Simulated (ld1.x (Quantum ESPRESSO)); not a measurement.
**Pseudopotential generation for Am: ultrasoft, PBE, scalar-relativistic.**

Am, ultrasoft, made with ld1.x (Quantum ESPRESSO) 7.5 (PBE, scalar-relativistic). Core [Xe] 4f14 5d10 5f6, reference 6s2 6p6 6d1 7s1.5 7p0 (charge +0.5). Waves: 6s (bound): rcut 1.85, rcutus 2.25 bohr; 7s (bound): rcut 1.85, rcutus 2.25 bohr; 6p (bound): rcut 2.35, rcutus 3.20 bohr; 7p (bound, empty): rcut 2.35, rcutus 3.20 bohr; 6d (bound): rcut 2.80, rcutus 3.35 bohr; 6d channel at -0.05 Ry: rcut 2.80, rcutus 3.35 bohr. Local part: all-electron potential smoothed inside 1.80 bohr (lloc = -1). Core correction: a·sin(br)/r model core, default radius (core density twice the valence density). Augmentation charge: built from norm-conserving waves at rcut, not smoothed further.

Poles of the logarithmic derivatives, all-electron (AE) and pseudo (PS). s: poles at 0.6 (AE) and -4.3, 1.1 (PS) Ry. p: poles at -2.0, 1.8 (AE) and -2.1, 0.6 (PS) Ry. d: poles at 0.1, 3.7 (AE) and -0.0, 3.6 (PS) Ry. Test radius 3.63 bohr.

* Largest excitation error: -2209 meV (all-electron minus pseudo) for 6s2 6p5 6d1 7s2 7p0, out of 7 test configurations
* Lowest eigenvalue of the overlap operator: -0.44 (p channel); it is negative, so in a basis up to 400 Ry S is not positive definite and the file is unfit for use

An occupied level of the Bessel-basis test differs from the generator's by 1.08 Ry, so cutoffs and ghosts were not judged. Its overlap operator is not positive definite in a basis up to 400 Ry (lowest eigenvalue p -0.44), so the file is unfit for use: the generalised eigenproblem breaks down once the basis is large enough, and its test numbers describe a broken file. The potential misses its own reference levels by up to 1.2 eV, so it is not fit for use.

Run time: the calculation behind this took 2.7 s (wall time) on one thread (processor not recorded).
